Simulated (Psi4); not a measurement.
phenol (C$_{6}$H$_{6}$O), singlet, at a GFN2-xTB geometry. Base run: BLYP/3-21G (Psi4 1.11).

Psi4 was given this input:
```
memory 2 GB

molecule {
0 1
  O     2.25929320   -0.29892068   -0.28712446
  C     0.92244864   -0.11050524   -0.11205138
  C     0.05727731   -1.12549274   -0.50891663
  C    -1.30520280   -0.96955503   -0.34668122
  C    -1.81889765    0.19127970    0.20900119
  C    -0.95832694    1.20012836    0.60342332
  C     0.40838273    1.05388413    0.44525121
  H     2.74204289    0.47491188    0.02742443
  H     0.47387468   -2.02215763   -0.93948404
  H    -1.97160197   -1.76074735   -0.65658382
  H    -2.88462060    0.30834032    0.33369615
  H    -1.34920352    2.10862118    1.03755651
  H     1.08107514    1.84396194    0.75422755
}

set basis 3-21g

energy('blyp')
print_variables()
```

Variants of this job, named by their change:

```tsv
change	ΔE vs base (µEh)	SCF cycles	grid points	basis functions
base	0.0	10	272217	75
scf_type = disk_df	0.0	10	272217	75
guess = core	0.0	16	272217	75
soscf = true	0.0	7	272217	75
dft_pruning_scheme = treutler	-9.9	10	146975	75
cholesky_tolerance = 1e-6 (with scf_type cd)	235	10	272217	75
scf_type = direct	237	12	272217	75
dft_nuclear_scheme = stratmann	-9.9	10	252499	75
guess = sapgau	0.0	11	272217	75
dft_radial_points = 99	-0.1	10	358233	75
dft_nuclear_scheme = becke	8.6	10	270662	75
dft_spherical_points = 110	-234	10	99072	75
guess = sadno	0.0	13	272217	75
```
